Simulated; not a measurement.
Species: La+. Configuration: [Xe] 5d2 (the NIST ground configuration).

Method: scalar-relativistic Kohn-Sham, exchange-only LDA, spin-unpolarised, spherical densities, point nucleus; computed with a radial shooting solver on a logarithmic mesh with Libxc functionals.

Energy parts (eV):
| part | energy |
|---|---|
| total | -230784.58 |
| kinetic | 244180.80 |
| electron-nucleus | -558725.55 |
| Hartree | 88959.21 |
| exchange | -5199.04 |

Orbitals (lengths in bohr, moments of r in powers of bohr; r(max) is where P^2 peaks; r(90%) holds 90 % of the orbital's charge):
1s: occ. 2; eigenvalue (eV) -38713.25; r(max) 0.01609; <r^4> 1.923e-06; r(90%) 0.0452; <1/r> 61.96
2s: occ. 2; eigenvalue (eV) -6165.236; r(max) 0.09102; <r^4> 0.0003194; r(90%) 0.166; <1/r> 14.27
2p: occ. 6; eigenvalue (eV) -5528.573; r(max) 0.07314; <r^4> 0.0002329; r(90%) 0.153; <1/r> 13.55
3s: occ. 2; eigenvalue (eV) -1319.802; r(max) 0.2607; <r^4> 0.01315; r(90%) 0.419; <1/r> 5.163
3p: occ. 6; eigenvalue (eV) -1116.489; r(max) 0.2550; <r^4> 0.01373; r(90%) 0.425; <1/r> 4.896
3d: occ. 10; eigenvalue (eV) -823.5712; r(max) 0.2100; <r^4> 0.01149; r(90%) 0.407; <1/r> 4.644
4s: occ. 2; eigenvalue (eV) -268.0036; r(max) 0.6083; <r^4> 0.3408; r(90%) 0.941; <1/r> 2.152
4p: occ. 6; eigenvalue (eV) -201.8466; r(max) 0.6355; <r^4> 0.4489; r(90%) 1.01; <1/r> 1.985
4d: occ. 10; eigenvalue (eV) -106.1069; r(max) 0.6720; <r^4> 0.7666; r(90%) 1.16; <1/r> 1.724
5s: occ. 2; eigenvalue (eV) -41.6926; r(max) 1.406; <r^4> 11.09; r(90%) 2.25; <1/r> 0.8504
5p: occ. 6; eigenvalue (eV) -25.2508; r(max) 1.589; <r^4> 21.84; r(90%) 2.66; <1/r> 0.7212
5d: occ. 2; eigenvalue (eV) -6.3432; r(max) 2.282; <r^4> 209.8; r(90%) 4.70; <1/r> 0.4377

The highest occupied level is 5d at -6.343 eV. For comparison, the ionisation energy in NIST's Atomic Spectra Database is 11.185 eV (measured). In exact Kohn-Sham theory the highest level is minus the ionisation energy, but local and semilocal functionals leave it too shallow, through self-interaction and a potential that decays too fast; potentials with the right tail come closer. The density falls to 0.001 e/bohr^3 at r = 4.47 bohr.

Beside tabulated values, note that spin-unpolarised runs miss the spin-polarisation part of the exchange energy of open shells.

Cost: the calculation behind this needed 0.16 s of wall time on one thread (processor not recorded).
